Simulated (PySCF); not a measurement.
SiGeH4NOF3

SiGeH4NOF3 is a molecule drawn to mimic a surface site (built as: Ge site whose three back bonds go to H, NH2, OSiF3; end group H), neutral, singlet. The structure, one conformer, was relaxed in the gas phase by PBE0-D3(BJ)/def2-SVP. No frequency run checks that it is a minimum.

SMILES: [NH2][GeH2][O][Si](F)(F)F

```xyz
11

Ge   -1.215    0.402    0.664
N    -1.679   -0.342   -0.916
O     0.571    0.740    0.735
Si    1.824   -0.054    0.130
F     2.958   -0.305    1.226
F     1.369   -1.491   -0.430
F     2.515    0.714   -1.089
H    -1.863    1.776    0.815
H    -1.481   -0.598    1.792
H    -1.284   -1.257   -1.113
H    -1.623    0.246   -1.742
```
Atoms count from 1 in this order.

Shieldings: GIAO PBE0/pcSseg-1. Shifts are against computed references at the same level: H TMS (σ 31.27 ppm), Si TMS (σ 352.0 ppm). Core levels by delta-SCF with SCAN, pcX-2 on the ionised atom and pcseg-1 elsewhere, spin-free X2C (2p3/2 is the spin-free 2p value less a third of a first-order spin-orbit splitting); from the vacuum level, for chosen atoms.

Question: Give the NMR and core-level values of the distinct atoms.

Answer: 
| atoms | bonded to | σ (ppm) | δ (ppm) | core level (eV) |
| --- | --- | --- | --- | --- |
| Ge1 | 1 N + 1 O + 2 H | 1340.7 | - | - |
| N2 | 1 Ge + 2 H | 228.6 | - | 1s 405.25 |
| O3 | 1 Ge + 1 Si | 256.8 | - | 1s 538.31 |
| Si4 | 3 F + 1 O | 447.9 | -95.9 | 2p3/2 110.23 |
| F5 | 1 Si | 334.7 | - | 1s 693.26 |
| F6 | 1 Si | 332.7 | - | 1s 693.32 |
| F7 | 1 Si | 332.5 | - | - |
| H8 | 1 Ge | 26.11 | 5.16 | - |
| H9 | 1 Ge | 25.97 | 5.30 | - |
| H10 | 1 N | 29.85 | 1.42 | - |
| H11 | 1 N | 29.98 | 1.29 | - |

Values are those of this one static structure; atoms that internal rotation interchanges would show their mean in an NMR spectrum.

Question: By CAM-B3LYP/def2-SVPD (TDDFT singlets, Tamm-Dancoff triplets, ionisation by delta-SCF), where does absorption start, and what does vertical ionisation take?

Answer: The lowest singlet lies at 6.90 eV (f 0.069), the lowest triplet at 6.42 eV; vertical ionisation takes 10.69 eV.

Shieldings and excitations lack spin-orbit coupling, which matters at and next to atoms heavier than Zn.

The 3 runs behind this took 2.2 min in all, one thread each of Arm Neoverse V1 on a shared host, launched as `OMP_NUM_THREADS=1 python cluster_run.py task.json out`.
